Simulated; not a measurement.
Am65+, configuration [Ar] 3d10 4s2.

All-electron calculation, Dirac Kohn-Sham, LB94 model potential, spin-unpolarised, spherical densities, finite nucleus; Fermi nuclear charge, rms radius 5.9048 fm. Program: a radial shooting solver on a logarithmic mesh with Libxc functionals.

Energy parts (eV):
part                   energy
kinetic             928279.51
electron-nucleus  -1757525.29
Hartree             111083.64
(The LB94 potential has no energy functional, so no total or exchange-correlation energy is given.)

Orbitals (lengths in bohr, moments of r in powers of bohr; <r^-3> diverges for s and p1/2):
orbital	occ.	eigenvalue (eV)	<r^-3>	<1/r>
1s1/2	2	-129692.1	-	129.9
2s1/2	2	-27892.17	-	33.19
2p1/2	2	-27140.19	-	33.24
2p3/2	4	-22589.61	40200	23.76
3s1/2	2	-9994.312	-	12.25
3p1/2	2	-9653.104	-	12.19
3p3/2	4	-8553.039	10600	9.678
3d3/2	4	-8022.345	1906	9.565
3d5/2	6	-7798.387	1440	9.075
4s1/2	2	-4997.042	-	5.997

The highest occupied level is 4s1/2 at -4997.0 eV. Summed over all electrons, <r^2> = 0.5664 bohr^2, which gives a Langevin (diamagnetic) susceptibility term of -0.449 x 10^-6 cm^3/mol. For comparison, the ionisation energy in NIST's Atomic Spectra Database is 4960 eV (theoretical). In exact Kohn-Sham theory the highest level is minus the ionisation energy; the functional's error, spin-orbit coupling or QED terms that a run lacks, the filling of open shells and the uncertainty of a tabulated value can all part the two.

Time and hardware: the run behind this took 0.05 s of wall time on one thread (processor not recorded).
